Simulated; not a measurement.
Species: [W(Cl)4(NH2)2] (charge 0, multiplicity 1), formula H$_{4}$Cl$_{4}$N$_{2}$W.

### Question
How many basis functions does frozen-core CCSD(T)/def2-TZVPP // r2SCAN-D4/def2-SVP use, how many core orbitals are frozen, and how many electrons are correlated?

### Answer
342 basis functions and 22 frozen orbitals, which leaves 56 correlated electrons. Core time is of the order of hours.
